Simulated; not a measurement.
`C[O][Al]([CH3])[Cl]` + H–F → `C[O][Al]([CH3])[F]` + HCl at 700 K and 1 bar (ligand exchange at the Al–Cl bond).

Computed with an electronic-structure code on PBE0-D4/def2-TZVP structures; ΔE is electronic, products minus reactants. CBS: MP2 limit from def2 TZ/QZ plus the TZ coupled-cluster correction, frozen cores. This one scheme is used for every species. One conformer a species, not always the lowest.

```csv
species,CCSD(T)/CBS energy (Eh),H − E (kJ/mol),S (J/(mol·K))
`C[O][Al]([CH3])[Cl]`,-856.81320,291.6,504.0
H–F,-100.39570,45.2,198.5
`C[O][Al]([CH3])[F]`,-496.83409,292.5,494.3
HCl,-460.38127,38.4,211.8
```

H − E and S are ideal-gas, rigid-rotor, harmonic terms from PBE0-D4/def2-TZVP, for one conformer and one mirror image of each species. 1 Eh = 2625.50 kJ/mol, R = 8.31446 J/(mol·K).

**Question.** By hand: ΔE, ΔH, ΔS and ΔG.

**Answer.** ΔE = (-496.83409) + (-460.38127) − (-856.81320) − (-100.39570) = -0.00646 Eh = -17.0 kJ/mol. Δ(H − E) = 292.5 + 38.4 − 291.6 − 45.2 = -5.9, so ΔH = -22.9 kJ/mol. ΔS = 494.3 + 211.8 − 504.0 − 198.5 = 3.6 J/(mol·K). ΔG = -22.9 − 700 × (3.6)/1000 = -25.4 kJ/mol.

**Question.** By hand: the equilibrium constant, and the temperature at which ΔG would vanish if ΔH and ΔS stayed fixed.

**Answer.** log₁₀ K = −ΔG/(RT ln 10) = 1.9. ΔH and −TΔS have one sign here, so there is no such temperature. One of them is within its doubt of zero, so this could turn.

The number of gas molecules stays the same, so ΔS is small and ΔH decides. A doubt of 5 kJ/mol in ΔE shifts log₁₀ K by 0.4 here. Other conformers and mirror images would add mixing entropy, several J/(mol·K) or more a flexible species. Modes under 60 cm⁻¹, often nearly free rotors, make the harmonic entropy too high. These are equilibria of isolated gas molecules and say nothing of rates. Largest T1 diagnostic: 0.012 (customary marks: 0.02 for closed shells, 0.045 for open ones).

Wall times of runs on species here (2 to 11 atoms): PBE0-D4/def2-TZVP relaxation (4 runs), 0.65 s to 3 min each; PBE0-D4/def2-TZVP vibrational analysis (4 runs), 1.2 s to 4.3 min each. They ran on 2 to 4 threads of Arm Neoverse N1 or Arm Neoverse V2 (where recorded). Some hosts were shared with other jobs. The program was a development build.
